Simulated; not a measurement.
BeMeNp (C₆H₁₄Be), relaxed as a singlet with RKS PBE-D4/def2-SVP, starting from the GFN2-xTB geometry. Force threshold 0.02 eV/Å.

Start:

```xyz
21

Be   -0.361   -0.382    1.677
C    -0.711   -1.779    2.635
C    -0.008    1.043    0.766
C     0.189    0.521   -0.667
C     0.531    1.667   -1.626
C     1.325   -0.501   -0.680
C    -1.097   -0.160   -1.136
H     0.067   -2.543    2.614
H    -1.620   -2.308    2.345
H    -0.850   -1.564    3.694
H    -0.779    1.818    0.721
H     0.898    1.597    1.032
H    -0.265    2.409   -1.635
H     0.665    1.298   -2.642
H     1.452    2.160   -1.319
H     2.253   -0.046   -0.341
H     1.091   -1.331   -0.012
H     1.484   -0.899   -1.681
H    -1.351   -0.983   -0.466
H    -1.926    0.545   -1.137
H    -0.985   -0.559   -2.143
```

Problem. Estimate the energy that the relaxation releases and the steps that it takes.

Solution. 5.9 kcal/mol, in 7 steps; 6.5 s on 4 threads of Intel Xeon 6975P-C on a shared host. No frequencies were taken in this run, so the end may be a saddle point.

Problem. Does the start keep its bonding?

Solution. By distances, no bond broke or formed. The bond that changes most is Be1–C2, from 1.73 to 1.68 Å (atoms count from 1).

Problem. Predict the relaxed structure.

Solution. 
```xyz
21

Be   -0.385   -0.415    1.804
C    -0.745   -1.683    2.847
C    -0.022    0.863    0.755
C     0.197    0.475   -0.734
C     0.525    1.726   -1.573
C     1.367   -0.523   -0.838
C    -1.081   -0.183   -1.287
H     0.054   -2.458    2.860
H    -1.686   -2.208    2.566
H    -0.875   -1.349    3.900
H    -0.832    1.630    0.815
H     0.887    1.396    1.129
H    -0.301    2.466   -1.520
H     0.685    1.471   -2.642
H     1.445    2.223   -1.201
H     2.303   -0.087   -0.432
H     1.156   -1.454   -0.268
H     1.560   -0.816   -1.892
H    -1.336   -1.108   -0.723
H    -1.950    0.504   -1.212
H    -0.965   -0.467   -2.354
```
Bond lengths: 4 × C–C 1.54 to 1.55 Å; 2 × Be–C 1.68 to 1.69 Å; 14 × C–H 1.11 to 1.12 Å.
